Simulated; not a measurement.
Ideal-gas functions of ClGeH3O2S (`[OH][Ge]([OH])([SH])[Cl]`) at 500 K and 1 bar, from a frequency run at PBE0-D4/def2-TZVP.

Molar mass 175.15 g/mol, point group Cs (symmetry number 1), electronic degeneracy 1, moments of inertia 210.637, 277.631, 350.813 u Å². Harmonic wavenumbers (cm⁻¹, unscaled): 18, 111, 142, 192, 220, 234, 236, 267, 404, 429, 745, 756, 761, 920, 962, 2721, 3892, 3893.

Use S(trans) = R[1.5 ln M + 2.5 ln T − 1.1517]; rotational temperatures θ = 24.2544 K / I; S(rot) = R[ln(√π/σ · √(T³/θAθBθC)) + 1.5]; for each mode x = 1.438777 ν̃/T, S = R[x/(eˣ − 1) − ln(1 − e⁻ˣ)] and H = RT x/(eˣ − 1); 1 cm⁻¹ = 0.0119627 kJ/mol; R = 8.31446 J/(mol·K).

Question: By hand: the entropy, in J/(mol·K).

Answer: Translation 184.0. Rotation: θ = 0.1151, 0.0874, 0.0691 K, giving 125.0. Vibration, mode by mode: 32.93, 17.84, 15.81, 13.35, 12.25, 11.76, 11.69, 10.71, 7.52, 7.07, 3.40, 3.32, 3.28, 2.29, 2.08, 0.03, 0.00, 0.00, in all 155.3. Electronic 0.0. Sum 464.3 J/(mol·K).

Question: By hand: H − E and G − E in kJ/mol, counted from the electronic energy.

Answer: Zero-point energy ½ × 16903 × 0.0119627 = 101.1; thermal vibration 35.0; translation, rotation and pV give 4 RT = 16.6. H − E = 152.7 kJ/mol, and G − E = 152.7 − 500 × 464.3/1000 = -79.5 kJ/mol.

Vibration gives 33 % of the entropy, 66.6 J/(mol·K) of it from the modes under 150 cm⁻¹: soft modes count most, and the harmonic formula is weakest for them. The sum counts one conformer and one mirror image; others add a mixing term.

Wall times of runs on this molecule (8 atoms): PBE0-D4/def2-TZVP relaxation, 36 s; PBE0-D4/def2-TZVP vibrational analysis, 2.7 min. They ran on 4 threads of Arm Neoverse V1. The hosts were shared with other jobs. The program was a development build.
